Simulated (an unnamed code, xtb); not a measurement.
GFN2-xTB against PBE0-D3(BJ) for C3H5Cl (SMILES C=C(C)Cl), multiplicity 1. Each level is taken at its own relaxed geometries (xtb for GFN2-xTB; the unnamed code for the rest; where no basis is named, def2-TZVP; correlated levels with the program's default frozen cores; DFT functionals carry a dispersion term only where D3 is named).

The structure compared is the lowest at PBE0-D3(BJ) among those that both levels reach and that pass the checks made (modes over 15 cm⁻¹, clear bonding, no singlet with degenerate open orbitals and, where defined, T1 under 0.022 for singlets or 0.03 for open shells and <S²> within 0.1 of the pure value). Its geometry at GFN2-xTB:

```xyz
9

C      0.4354     1.0818    -0.7770
C     -0.3504     0.1498    -0.2701
C      0.0246    -0.8572     0.7619
Cl    -1.9993     0.0174    -0.8064
H      0.0955     1.7777    -1.5223
H      1.4567     1.1721    -0.4517
H     -0.6134    -0.7526     1.6383
H      1.0619    -0.7248     1.0568
H     -0.1109    -1.8644     0.3705
```
Charge 0, spin multiplicity 1.

```
quantity                                                                                     GFN2-xTB  PBE0-D3(BJ)    MP2
-------------------------------------------------------------------------------------------  --------  -----------  -----
lost C–C, C–C; formed C–Cl, C–Cl (bonds: 3 C–Cl, 5 C–H) (C1) above C=C(C)Cl (Cs) (kcal/mol)     216.4          [?]      -
mean Cl–C bond (Å)                                                                              1.739          [?]  1.740
shortest C–C bond (Å)                                                                           1.320          [?]  1.333
longest C–C bond (Å)                                                                            1.490          [?]  1.491
mean C–H bond (Å)                                                                               1.083          [?]  1.087
highest mode (cm⁻¹)                                                                              3150          [?]   3295
harmonic zero-point energy (kcal/mol)                                                           43.42          [?]  44.83
```

Estimate the withheld PBE0-D3(BJ) values from the levels shown.


- lost C–C, C–C; formed C–Cl, C–Cl (bonds: 3 C–Cl, 5 C–H) (C1) above C=C(C)Cl (Cs) (kcal/mol), PBE0-D3(BJ): 240.5
- mean Cl–C bond (Å), PBE0-D3(BJ): 1.739
- shortest C–C bond (Å), PBE0-D3(BJ): 1.323
- longest C–C bond (Å), PBE0-D3(BJ): 1.486
- mean C–H bond (Å), PBE0-D3(BJ): 1.088
- highest mode (cm⁻¹), PBE0-D3(BJ): 3271
- harmonic zero-point energy (kcal/mol), PBE0-D3(BJ): 44.57

GFN2-xTB − PBE0-D3(BJ): lost C–C, C–C; formed C–Cl, C–Cl (bonds: 3 C–Cl, 5 C–H) (C1) above C=C(C)Cl (Cs) (kcal/mol) -24.1; mean Cl–C bond (Å) 0.000; shortest C–C bond (Å) -0.003; longest C–C bond (Å) +0.004; mean C–H bond (Å) -0.005; highest mode (cm⁻¹) -121; harmonic zero-point energy (kcal/mol) -1.15.

A dash: that level gave no like point that passes the checks.

Energy differences are electronic, without zero-point terms. The ab initio and DFT runs are restricted. MP2 started from a stationary point reached with PBE0-D3(BJ)/def2-TZVP. Only some starts were tried; other isomers or loose complexes may lie lower. Modes are matched by rank, not by symmetry. 

PBE0-D3(BJ) is itself an approximate functional, so these are differences between two approximations. Differences are taken before rounding.
Bonds are judged by distance (1.2 times the sum of covalent radii, 1.32 for bridging hydrogen, 1.5 where pieces are held stiffly; atoms across a flat four-ring of two O, N, S or halogen bridges, and doubly bridged s-block atoms, are not joined).
